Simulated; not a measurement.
C₁₇H₄₀Si₁₇, a nanocrystal cut from wurtzite SiC (hydrogen-capped): single points at one geometry.

```yaml
crystal:
  periodic: [false, false, false]
  atoms:
    - {symbol: C, position_ang: [-1.132736, -4.243749, -0.238811]}
    - {symbol: Si, position_ang: [-2.717741, -3.350062, 0.266212]}
    - {symbol: Si, position_ang: [-2.659870, -1.534595, -2.241178]}
    - {symbol: C, position_ang: [-2.682003, -1.547252, -0.330570]}
    - {symbol: Si, position_ang: [-4.260575, -0.675685, 0.266100]}
    - {symbol: C, position_ang: [-4.240767, 1.143710, -0.239228]}
    - {symbol: Si, position_ang: [0.434119, -3.339625, 0.318270]}
    - {symbol: C, position_ang: [0.506056, -3.316400, 2.220559]}
    - {symbol: Si, position_ang: [0.453829, -1.529692, -2.239266]}
    - {symbol: C, position_ang: [-1.109227, -0.640056, -2.852402]}
    - {symbol: C, position_ang: [0.437915, -1.544517, -0.333018]}
    - {symbol: Si, position_ang: [-1.120148, -0.646107, 0.312365]}
    - {symbol: Si, position_ang: [0.441122, -1.543340, 2.878589]}
    - {symbol: C, position_ang: [-1.089011, -0.627872, 2.223553]}
    - {symbol: Si, position_ang: [-1.096759, 1.158499, -2.239585]}
    - {symbol: C, position_ang: [-1.117819, 1.152307, -0.333340]}
    - {symbol: Si, position_ang: [-2.673779, 2.047755, 0.317627]}
    - {symbol: Si, position_ang: [-1.115455, 1.155145, 2.878266]}
    - {symbol: C, position_ang: [-2.617724, 2.098929, 2.219907]}
    - {symbol: Si, position_ang: [3.569412, -1.547085, -2.214314]}
    - {symbol: C, position_ang: [2.018925, -0.646980, -2.847742]}
    - {symbol: C, position_ang: [3.531893, -1.539222, -0.311846]}
    - {symbol: Si, position_ang: [1.990150, -0.642770, 0.328202]}
    - {symbol: C, position_ang: [1.967314, -0.616766, 2.239855]}
    - {symbol: Si, position_ang: [1.997342, 1.151871, -2.239883]}
    - {symbol: C, position_ang: [0.451085, 2.071173, -2.848031]}
    - {symbol: C, position_ang: [1.992865, 1.149608, -0.332698]}
    - {symbol: Si, position_ang: [0.439817, 2.044670, 0.327890]}
    - {symbol: Si, position_ang: [2.019435, 1.165264, 2.879381]}
    - {symbol: C, position_ang: [0.450798, 2.012227, 2.239538]}
    - {symbol: Si, position_ang: [0.448795, 3.864100, -2.214890]}
    - {symbol: C, position_ang: [0.435456, 3.827990, -0.312418]}
    - {symbol: Si, position_ang: [3.545494, 2.045446, 0.299894]}
    - {symbol: C, position_ang: [3.554356, 2.050653, 2.202905]}
    - {symbol: H, position_ang: [-1.128347, -5.265364, 0.199296]}
    - {symbol: H, position_ang: [-1.120317, -4.362361, -1.343436]}
    - {symbol: H, position_ang: [-3.935198, -4.039203, -0.298890]}
    - {symbol: H, position_ang: [-2.848710, -3.384094, 1.770623]}
    - {symbol: H, position_ang: [-2.685190, -2.947596, -2.773910]}
    - {symbol: H, position_ang: [-3.895780, -0.849358, -2.774074]}
    - {symbol: H, position_ang: [-5.466559, -1.384743, -0.298975]}
    - {symbol: H, position_ang: [-4.355644, -0.771869, 1.770523]}
    - {symbol: H, position_ang: [-4.337246, 1.213562, -1.343869]}
    - {symbol: H, position_ang: [-5.123005, 1.658993, 0.198718]}
    - {symbol: H, position_ang: [1.640706, -4.058187, -0.237949]}
    - {symbol: H, position_ang: [-0.335236, -3.910003, 2.637925]}
    - {symbol: H, position_ang: [1.445869, -3.790123, 2.576850]}
    - {symbol: H, position_ang: [0.450801, -2.946627, -2.768922]}
    - {symbol: H, position_ang: [-1.113145, -0.642519, -3.965544]}
    - {symbol: H, position_ang: [0.423367, -1.543440, 4.389062]}
    - {symbol: H, position_ang: [-1.995076, -1.150465, 2.604155]}
    - {symbol: H, position_ang: [-2.324741, 1.865303, -2.769438]}
    - {symbol: H, position_ang: [-2.691934, 3.451823, -0.239023]}
    - {symbol: H, position_ang: [-1.124644, 1.140089, 4.388739]}
    - {symbol: H, position_ang: [-3.552799, 1.667986, 2.637363]}
    - {symbol: H, position_ang: [-2.557227, 3.149710, 2.575980]}
    - {symbol: H, position_ang: [3.581227, -2.961558, -2.737606]}
    - {symbol: H, position_ang: [4.804874, -0.848174, -2.723270]}
    - {symbol: H, position_ang: [2.022024, -0.652354, -3.960804]}
    - {symbol: H, position_ang: [3.535151, -2.580717, 0.071962]}
    - {symbol: H, position_ang: [4.439877, -1.038818, 0.084447]}
    - {symbol: H, position_ang: [2.873108, -1.153415, 2.601417]}
    - {symbol: H, position_ang: [3.232555, 1.864340, -2.744353]}
    - {symbol: H, position_ang: [0.448082, 2.076390, -3.961094]}
    - {symbol: H, position_ang: [2.042489, 1.178745, 4.389613]}
    - {symbol: H, position_ang: [0.439740, 3.065070, 2.600882]}
    - {symbol: H, position_ang: [-0.768784, 4.583256, -2.739303]}
    - {symbol: H, position_ang: [1.673282, 4.582740, -2.722906]}
    - {symbol: H, position_ang: [-0.465030, 4.351815, 0.070689]}
    - {symbol: H, position_ang: [1.322639, 4.363978, 0.084440]}
    - {symbol: H, position_ang: [4.779541, 1.361110, -0.233792]}
    - {symbol: H, position_ang: [3.570579, 3.456281, -0.233875]}
    - {symbol: H, position_ang: [4.468864, 1.548355, 2.584271]}
    - {symbol: H, position_ang: [3.577286, 3.093821, 2.584173]}
basis:
  gaussian: {orbitals: def2-SVP, initial_orbitals: start.molden}
correlation: {method: mp2}
scf: {omitted_lower_state_checks: [starts]}
output: {orbitals: {seedname: orbitals}}
```

The file start.molden holds the orbitals of an earlier run on this structure, at another level or in another basis.

```sh
$ dft run in.yaml --threads 4 --pin off --events-out ev --progress --plain --max-ram 46080MiB --backend cuda --devices 0, --max-vram 37GiB
```

Output, abridged:

```
Functional definition: HF
  name "HF"
  cite "Fock, Z. Phys. 61, 126 (1930) doi:10.1007/BF01340294"
  parent pbe
  exchange = exact_x
  correlation = 0
these checks for a lower state are left out or cut short: starts
7372 factors; integrals over basis functions are off by at most 1.3e-3 eV
mean field evaluation 1: about -151762.6135 eV, gradient 4.9e1 eV
mean field evaluation 2: about -151767.3974 eV, gradient 3.8e0 eV
mean field evaluation 4: about -151767.4998 eV, gradient 7.0e-2 eV
mean field evaluation 8: about -151767.4998 eV, gradient 1.4e-6 eV
mean field -151767.49981062 eV, -5577.3527463340 hartree, gradient 1.4e-6 eV, S^2 0.000000; 0 other end points of the search recorded, 0 dependent functions left out
102 core orbitals not correlated: weight in the atoms' cores, before any rotation towards them, 1.000 or more for the frozen orbitals, at most 0.000 for the correlated occupied ones
reference -151767.49981062 eV, -5577.3527463340 hartree; 88, 88 occupied and 554, 554 virtual orbitals, 7372 factors
second order -109.10617818 eV of doubles, -0.00000000 eV of singles
Total energy: -151876.60598879 eV, -5581.3623244272 hartree
Checks for a lower state left out: starts
```

It took 15 s on 4 threads of AMD EPYC 7R13 on a shared host and a share (37 GiB) of an NVIDIA H100 80GB HBM3, peak host memory 1.7 GiB.

The first input with `hamiltonian: {xc: pbe}`, `correlation: {method: rpa}` and without the key `output` (abridged; 25 s):

```
Functional definition: PBE
mean field -152065.29087750 eV, -5588.2963661918 hartree, gradient 3.1e-6 eV, S^2 0.000000
102 core orbitals not correlated: weight in the atoms' cores, before any rotation towards them, 1.000 or more for the frozen orbitals, at most 0.000 for the correlated occupied ones
Total energy: -151940.84405672 eV, -5583.7230298815 hartree
Checks for a lower state left out: starts
```

Geometry: PBE-D4/def2-SVP.

Correlated methods freeze 102 core orbitals.
